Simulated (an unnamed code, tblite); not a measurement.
Forces on VO(H2O)(acac)2 (C₁₀H₁₆O₆V) at its PBE-D4/def2-SVP geometry. Total charge 0; doublet.

The xTB rows come from tblite. Single mean-field runs in def2-TZVP are fitted with def2-universal-jkfit.

GFN1-xTB (tblite), largest force 1.60 eV/Å:

```xyz
33
positions Å, forces eV/Å
C    -1.754    1.141    2.084    0.559   -0.097   -0.901
C    -3.174    1.493    2.462   -0.518    0.125    0.015
C    -0.780    0.963    3.092    0.030   -0.064   -0.141
C     0.564    0.616    2.833    0.054    0.001   -1.066
C     1.529    0.428    3.980    0.424   -0.084    0.320
C     1.822   -0.837   -2.085   -0.522    0.412    0.844
C     3.190   -1.369   -2.437    0.516   -0.115   -0.003
C     0.851   -0.657   -3.096   -0.101   -0.203    0.168
C    -0.495   -0.312   -2.833    0.076    0.295    1.032
C    -1.506   -0.303   -3.954   -0.422    0.093   -0.305
O     0.660    2.018   -0.625   -0.366   -1.059    0.386
O    -0.546   -1.653    0.538    0.223   -0.420   -0.995
O    -1.539    1.029    0.826    0.052   -0.030    1.586
O     1.066    0.437    1.667   -0.934    0.204    1.271
O     1.630   -0.598   -0.837   -0.123   -0.243   -1.572
O    -0.957   -0.011   -1.673    0.871   -0.476   -1.245
V     0.172    0.615   -0.102    0.400    1.202   -0.386
H     0.298   -2.028    0.214   -0.571    0.264    0.384
H    -1.131   -1.703   -0.246    0.305    0.062    0.664
H    -3.325    1.560    3.556    0.128   -0.050   -0.582
H    -3.446    2.461    1.992    0.231   -0.518    0.263
H    -3.862    0.732    2.039    0.432    0.371    0.243
H    -1.091    1.081    4.138    0.147   -0.054   -0.492
H     1.054    0.566    4.970    0.215   -0.069   -0.559
H     2.368    1.146    3.871   -0.520   -0.353    0.022
H     1.972   -0.587    3.920   -0.311    0.544    0.006
H     3.275   -1.679   -3.495   -0.098    0.166    0.550
H     3.943   -0.581   -2.227   -0.462   -0.371   -0.133
H     3.437   -2.223   -1.774   -0.208    0.435   -0.361
H     1.130   -0.899   -4.130   -0.128    0.120    0.481
H    -1.099   -0.684   -4.908   -0.171    0.182    0.527
H    -1.865    0.737   -4.100    0.268   -0.537    0.102
H    -2.392   -0.900   -3.658    0.523    0.269   -0.124
```

GFN2-xTB (tblite), largest force 2.11 eV/Å:

```
C 0.679 -0.093 -0.838
C -0.542 0.122 0.109
C 0.009 -0.055 -0.071
C -0.067 0.060 -1.081
C 0.388 -0.084 0.410
C -0.520 0.570 0.697
C 0.518 -0.145 -0.095
C -0.108 -0.314 0.110
C 0.219 0.420 0.930
C -0.383 0.055 -0.385
O -0.664 -1.866 0.742
O 0.128 -0.505 -0.754
O 0.161 -0.022 1.158
O -0.772 0.198 0.859
O -0.080 -0.186 -1.164
O 0.634 -0.356 -0.929
V 0.569 1.723 -0.542
H -0.323 0.222 0.366
H 0.117 0.120 0.506
H 0.139 -0.055 -0.650
H 0.209 -0.543 0.288
H 0.407 0.408 0.272
H 0.174 -0.063 -0.584
H 0.243 -0.078 -0.621
H -0.528 -0.380 0.051
H -0.294 0.572 0.048
H -0.107 0.186 0.616
H -0.469 -0.412 -0.147
H -0.155 0.437 -0.384
H -0.153 0.150 0.579
H -0.193 0.205 0.589
H 0.265 -0.580 0.089
H 0.498 0.289 -0.173
```

PBE-D4/def2-TZVP (unnamed code), largest force 0.82 eV/Å:

```
C 0.135 0.012 0.212
C -0.202 0.045 -0.010
C -0.001 -0.026 -0.017
C -0.214 0.074 0.095
C 0.176 -0.037 0.113
C -0.142 0.023 -0.193
C 0.187 -0.046 0.012
C -0.019 -0.051 0.018
C 0.227 -0.041 -0.080
C -0.163 0.028 -0.100
O 0.250 0.738 -0.256
O 0.023 -0.214 -0.226
O -0.120 0.004 0.111
O 0.030 -0.020 0.163
O 0.130 -0.055 -0.094
O -0.066 -0.019 -0.151
V -0.164 -0.504 0.160
H -0.080 0.013 0.132
H -0.014 -0.007 0.151
H 0.067 -0.025 -0.311
H 0.088 -0.260 0.141
H 0.192 0.198 0.132
H 0.091 -0.031 -0.305
H 0.117 -0.036 -0.299
H -0.247 -0.188 0.035
H -0.141 0.279 0.027
H -0.048 0.087 0.282
H -0.202 -0.195 -0.067
H -0.073 0.208 -0.187
H -0.078 0.074 0.293
H -0.089 0.096 0.270
H 0.110 -0.266 0.033
H 0.239 0.137 -0.087
```

Wall time with 33 atoms in the input: PBE-D4/def2-TZVP single point in the unnamed code, 4.8 s on one NVIDIA H100 GPU, with 2 threads of AMD EPYC 7R13. The hosts and some GPUs were shared, so the times are rough. The unnamed code was a development build.
